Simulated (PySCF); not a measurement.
This PySCF input asks for the NMR shieldings of `C=C(C=O)[Si@@H]([SiH3])[SiH2][GeH3]`, C$_{3}$H$_{12}$GeOSi$_{3}$; the geometry comes from GFN2-xTB.

```python
import basis_set_exchange as bse
import numpy as np
from pyscf import gto, dft
from pyscf.prop import nmr

atoms = """
C    -2.486806   -0.681383   -1.390967
C    -1.534182   -0.437689   -0.489708
C    -1.364404   -1.384216    0.617374
O    -2.211029   -2.113991    1.060375
Si   -0.360465    1.054718   -0.549786
Si   -0.582859    2.214312    1.459931
Si    1.762253    0.223352   -1.078510
Ge    2.595837   -1.220166    0.564194
H    -2.657479   -0.026872   -2.229107
H    -3.109967   -1.560985   -1.322497
H    -0.339417   -1.372009    1.062115
H    -0.870615    1.834817   -1.696827
H     0.117707    3.498895    1.389952
H     0.015821    1.451317    2.558954
H    -1.971258    2.493721    1.829853
H     2.703112    1.344091   -1.209178
H     1.822720   -0.480531   -2.366475
H     2.303533   -0.789124    1.973936
H     4.085608   -1.410597    0.576961
H     2.076742   -2.626980    0.524261
"""
names = dict.fromkeys(["C", "O", "Si", "Ge", "H"], "pcSseg-1")
basis = {el: gto.basis.parse(bse.get_basis(n, elements=[el], fmt="nwchem")) for el, n in names.items()}
mol = gto.M(atom=atoms, basis=basis, charge=0, verbose=0)
mf = dft.RKS(mol, xc="PBE0")
mf.grids.level = 2
mf.grids.alignment = dft.numint.BLKSIZE   # the property module wants whole blocks of grid points
mf.conv_tol = 1e-9
mf.kernel()

calc = nmr.RKS(mf)   # GIAO
C = mf.mo_coeff
Co = C[:, mf.mo_occ > 0]
resp = mf.gen_response(singlet=True, hermi=2)
def vind(x):   # induced exchange potential for any number of trial vectors
    d = np.einsum("pi,xij,qj->xpq", C, 2 * x.reshape(-1, C.shape[1], Co.shape[1]), Co, optimize=True)
    return np.einsum("xpq,pi,qj->xij", resp(d - d.transpose(0, 2, 1)), C, Co, optimize=True).ravel()
mo1, _ = nmr.rhf.solve_mo1(calc, with_cphf=vind)
sigma = calc.kernel(mo1)
for i, s in enumerate(sigma):   # ppm
    w = np.linalg.eigvalsh((s + s.T) / 2)
    print("%2d %-2s iso %8.1f  s11 %8.1f  s22 %8.1f  s33 %8.1f" % (i, mol.atom_pure_symbol(i), w.mean(), *w))
```

Task: Give the expected output.

Result: 
```
 0 C  iso     38.3  s11    -78.1  s22     27.8  s33    165.2
 1 C  iso     35.9  s11    -73.4  s22     32.5  s33    148.7
 2 C  iso     -8.3  s11   -100.1  s22    -18.4  s33     93.5
 3 O  iso   -345.0  s11   -986.8  s22   -415.9  s33    367.8
 4 Si iso    422.3  s11    392.2  s22    416.5  s33    458.2
 5 Si iso    464.8  s11    444.2  s22    470.8  s33    479.3
 6 Si iso    467.1  s11    446.7  s22    468.6  s33    486.1
 7 Ge iso   1705.7  s11   1678.8  s22   1701.0  s33   1737.4
 8 H  iso     25.3  s11     21.6  s22     24.4  s33     30.1
 9 H  iso     24.6  s11     20.9  s22     24.2  s33     28.8
10 H  iso     21.7  s11     18.1  s22     22.1  s33     24.8
11 H  iso     27.1  s11     24.3  s22     24.9  s33     32.3
12 H  iso     28.2  s11     24.6  s22     25.9  s33     34.1
13 H  iso     28.0  s11     23.9  s22     27.6  s33     32.4
14 H  iso     28.2  s11     24.5  s22     25.7  s33     34.3
15 H  iso     28.0  s11     24.0  s22     25.8  s33     34.3
16 H  iso     28.0  s11     23.8  s22     25.7  s33     34.4
17 H  iso     28.4  s11     21.3  s22     24.2  s33     39.8
18 H  iso     28.3  s11     21.3  s22     22.1  s33     41.4
19 H  iso     28.5  s11     21.6  s22     23.4  s33     40.5
```

These numbers come from an equivalent density-fitted implementation of the same equations, which agrees with the script to about 0.01 ppm for H and up to a few tenths of a ppm for heavy atoms, so last digits may differ.

Relativistic effects, spin–orbit coupling among them, are left out; they matter for Ge and for the light atoms bonded to it.

Size and cost of the density-fitted run: 241 basis functions, 3 min wall time (2.6 min CPU) on 1 thread of an Intel Xeon, shared host; peak memory 1.1 GiB.
